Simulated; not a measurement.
Consider the ligand exchange at the Si–O bond: `[OH][Ga]([Br])[O][SiH3]` + `OC[SiH2]Cl` → `[SiH3]OC[SiH2]Cl` + `[OH][Ga]([OH])[Br]`.

Isolated molecules relaxed with PBE0-D4/def2-TZVP; ΔE leaves out vibrations. CBS: MP2 limit from def2 TZ/QZ plus the TZ coupled-cluster correction, frozen cores. DFT in def2-TZVPP. B3LYP here is the variant with VWN-RPA as its local correlation; programs differ in this. For Br, Ga outer-core shells are correlated without core-valence functions, which leaves a few kJ/mol of doubt a bond. Scalar relativity is left out up to krypton. One conformer a species, not always the lowest.

`[OH][Ga]([Br])[O][SiH3]`:

```xyz
9

O    -1.107    0.334    2.729
Ga   -0.103    0.630    1.307
Br    1.414    2.299    1.318
O    -0.317   -0.403   -0.110
Si    0.316   -0.570   -1.612
H    -1.713   -0.402    2.602
H    -0.758   -1.045   -2.522
H     0.849    0.724   -2.118
H     1.419   -1.567   -1.595
```

`OC[SiH2]Cl`:

Z-matrix (Å, degrees):
```
C
Si 1 1.882
O 1 1.416 2 112.1
H 1 1.100 2 110.1 3 -125.4
H 1 1.095 2 109.0 3 118.1
Cl 2 2.067 1 106.0 3 53.7
H 2 1.484 1 112.1 3 171.6
H 2 1.481 1 112.1 3 -63.0
H 3 0.962 1 108.3 2 -54.5
```

`[SiH3]OC[SiH2]Cl`:

```xyz
12

Si   -0.762    1.412    1.545
O    -0.113    0.792    0.162
C     0.037   -0.608   -0.023
Si    0.815   -0.845   -1.720
Cl    1.048   -2.866   -2.037
H     0.056    1.015    2.725
H    -2.146    0.900    1.742
H    -0.765    2.883    1.382
H    -0.930   -1.125    0.025
H     0.678   -1.049    0.752
H    -0.068   -0.303   -2.778
H     2.149   -0.205   -1.776
```

`[OH][Ga]([OH])[Br]`:

Cartesian coordinates in Å:
```
O 0.038 1.112 -1.024
Ga 0.142 -0.092 0.274
O -0.934 -1.493 0.230
Br 1.615 0.118 1.981
H 0.656 1.840 -0.926
H -1.516 -1.484 -0.535
```

Question: Is it downhill or uphill in electronic energy at CCSD(T)/CBS, and by how much? (Estimate.)

Answer: Computed: Uphill: ΔE = +2.8 kcal/mol.

Question: What do these levels give: ωB97M-V, r2SCAN, B3LYP, HF/def2-TZVPP, HF/def2-QZVPP, HF/CBS(def2)? (Estimate.)

Answer: The calculation gave: ωB97M-V 2.7, r2SCAN 2.9, B3LYP 2.2, HF/def2-TZVPP 3.3, HF/def2-QZVPP 3.3, HF/CBS(def2) 3.3 kcal/mol.

Largest T1 diagnostic among the species: 0.012.

Wall times of runs on species here (6 to 12 atoms): PBE0-D4/def2-TZVPP single point (4 runs), 0.9 to 8.5 s each on 2 to 4 threads; MP2/def2-QZVPP single point (4 runs), 3.9 to 33 s each on 2 to 4 threads, plus one NVIDIA H100 GPU for one of the runs; PBE0-D4/def2-TZVP relaxation (4 runs), 7 s to 2.7 min each on 2 to 4 threads, plus one NVIDIA H100 GPU for one of the runs; CCSD(T)/def2-TZVPP single point (4 runs), 3.8 s to 4.9 min each on 2 to 4 threads, plus one NVIDIA H100 GPU for one of the runs. They ran on various AMD EPYC and Arm Neoverse processors. The hosts and some GPUs were shared, so the times are rough. The program was a development build.
